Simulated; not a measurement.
Species: Cn. Configuration: [Hg] 5f14 6p4 6d10 7s2 6f2 (a chosen configuration; the ground configuration is not known). Method: scalar-relativistic Kohn-Sham, PBE, spin-unpolarised, spherical densities, point nucleus; computed with a radial shooting solver on a logarithmic mesh with Libxc functionals.

Normalised radial functions P(r) = r R(r), r in bohr:

r              6s       7d
0.001858   0.1922   0.0000
0.002663   0.2023   0.0001
0.003817   0.1945   0.0002
0.005428   0.1583   0.0005
0.00778    0.0804   0.0012
0.01106   -0.0388   0.0028
0.01586   -0.1824   0.0064
0.02273   -0.2796   0.0136
0.03232   -0.2249   0.0256
0.04632    0.0428   0.0412
0.06586    0.3493   0.0497
0.0944     0.2902   0.0312
0.1353    -0.2693  -0.0230
0.1924    -0.5067  -0.0663
0.2758     0.2488  -0.0237
0.3921     0.7343   0.0756
0.562     -0.2755   0.0760
0.8056    -1.2644  -0.0668
1.145     -0.9523  -0.1702
1.642     -0.2891  -0.0967
2.334     -0.0368   0.1114
3.346     -0.0014   0.3317
4.796     0.0000   0.4303
6.819     0.0000   0.3799
9.775     0.0000   0.2071
13.9      0.0000   0.0598
19.92      0.0000   0.0062
28.55      0.0000   0.0002

6s: eigenvalue -159.72 eV, 5 radial nodes at r = 0.00998, 0.0443, 0.116, 0.252, 0.524 bohr, <r> = 0.917 bohr, 90 % of the charge inside 1.29 bohr. 7d (empty): eigenvalue -2.431 eV, 4 radial nodes at r = 0.118, 0.300, 0.695, 1.96 bohr, <r> = 6.12 bohr, 90 % of the charge inside 9.25 bohr.

Run time: the calculation behind this took 0.25 s of wall time on one thread (processor not recorded).
